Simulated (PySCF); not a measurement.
Order these species by their calculated properties.

All species are isolated and taken at one optimised geometry, non-relativistic unless stated; the electronic structure was computed with PySCF and density fitting.

The conformers computed, where there is a choice (atom-mapped SMILES and torsion angles):
- `[SiH3:1][N:2]([SiH3:3])[PH-:4]`: H–P4–N2–Si1 62°
- `[CH3:1][CH2:2][c:3]1[s:4][cH:5][cH:6][c:7]1[NH:8][CH3:9]`: C1–C2–C3–S4 -100°, C6–C7–N8–C9 -26°
- `[CH3:1][C:2](=[O:3])[c:4]1[cH:5][n:6][n:7][n:8]1[SiH:9]([CH3:10])[CH3:11]`: C1–C2–C4–C5 -1°, N7–N8–Si9–C10 6°
- `[F:1][C:2]([F:3])([F:4])[CH2:5][O:6][SiH:7]1[CH:8]=[CH:9][CH:10]=[CH:11]1`: F1–C2–C5–O6 -44°, C2–C5–O6–Si7 -55°, C5–O6–Si7–C8 -43°
- `[CH3:1][CH2:2][CH2:3][n:4]1[n:5][c:6]([SiH3:7])[c:8]([CH:9]=[O:10])[n:11]1`: C1–C2–C3–N4 -67°, C2–C3–N4–N5 103°, C6–C8–C9–O10 0°
- `[CH3:1][C:2](=[O:3])[c:4]1[cH:5][n:6][n:7]([SiH:8]([CH3:9])[CH3:10])[n:11]1`: C1–C2–C4–C5 180°, N6–N7–Si8–C9 -60°
- `[CH2:1]=[CH:2][PH+:3]([CH:4]=[CH2:5])[CH:6]1[CH2:7][CH2:8][CH2:9]1`: C1–C2–P3–C4 123°, C2–P3–C4–C5 -123°, C2–P3–C6–C7 69°
- `[CH3:1][CH2:2][P@H+:3]([PH2:4])[CH2:5][C:6]([CH3:7])=[O:8]`: C1–C2–P3–P4 52°, C2–P3–C5–C6 -175°, P3–C5–C6–C7 177°, H–P4–P3–C2 43°, H–P4–P3–C2 137°

The conformers of `NC(=O)[C@@H]1[SiH2]O[SiH2]C1=O` aren't listed.

(1) Rank by smallest rotational constant, lowest first (GFN2-xTB).
A. `FC(F)(F)CO[SiH]1C=CC=C1`
B. `Cc1ccc2nccn2c1`
C. `C=C1C[C@@H](C#N)/C1=C/Cl`
D. `[SiH3]N([SiH3])[PH-]`
E. `CCc1sccc1NC`
F. `CC(=O)c1cnnn1[SiH](C)C`

(2) Rank by dipole moment, highest first (PBE0/pcSseg-1 at GFN2-xTB geometries).
A. `CCc1sccc1NC`
B. `CC(=O)c1cnn([SiH](C)C)n1`
C. `CCCn1nc([SiH3])c(C=O)n1`
D. `CC(=O)C1=CN=NN1[SiH](C)C`

(3) Rank by HOMO–LUMO gap, lowest first (PBE0/pcSseg-1 at GFN2-xTB geometries).
A. `CC(=O)c1cnnn1[SiH](C)C`
B. `CCC1=C(NC)C=CS1`
C. `CC(=O)C1=NN([SiH](C)C)N=C1`
D. `Cc1ccc2nccn2c1`

(4) By how much do the two ends of that ranking differ?

(5) Rank by HOMO energy, highest first (PBE0/pcSseg-1 at GFN2-xTB geometries).
A. `c1(CC)c(ccs1)NC`
B. `Cc1ccc2nccn2c1`
C. `O([SiH]1C=CC=C1)CC(F)(F)F`
D. `CC(=O)c1cnn([SiH](C)C)n1`
E. `CC[P@H+](P)CC(C)=O`
F. `C=C[PH+](C=C)C1CCC1`
G. `NC(=O)[C@@H]1[SiH2]O[SiH2]C1=O`
H. `CC(=O)c1cnnn1[SiH](C)C`

(6) Give the two extremes of that set in hartree.

Answers

(1) F (0.590 GHz), A (0.658 GHz), C (0.713 GHz), E (0.791 GHz), B (0.847 GHz), D (1.774 GHz).

(2) B (4.25 D), C (3.80 D), D (2.97 D), A (1.89 D).

(3) D (5.19 eV), B (5.41 eV), A (5.78 eV), C (6.04 eV).

(4) By 0.85 eV, between `CC(=O)c1cnn([SiH](C)C)n1` and `Cc1ccc2nccn2c1`.

(5) A (-5.44 eV), B (-6.12 eV), C (-6.83 eV), G (-7.18 eV), D (-7.44 eV), H (-7.80 eV), E (-12.21 eV), F (-12.62 eV).

(6) `C=C[PH+](C=C)C1CCC1`: -0.464 Eh; `CCc1sccc1NC`: -0.200 Eh.

Time and hardware: 11 timed runs behind this (PBE0/pcSseg-1 NMR shielding; inputs of 11 to 23 atoms) took 9 s to 3.1 min of wall time each (median 47 s), on one thread of various Arm Neoverse and Intel Xeon processors (where recorded). Some hosts were shared with other jobs.
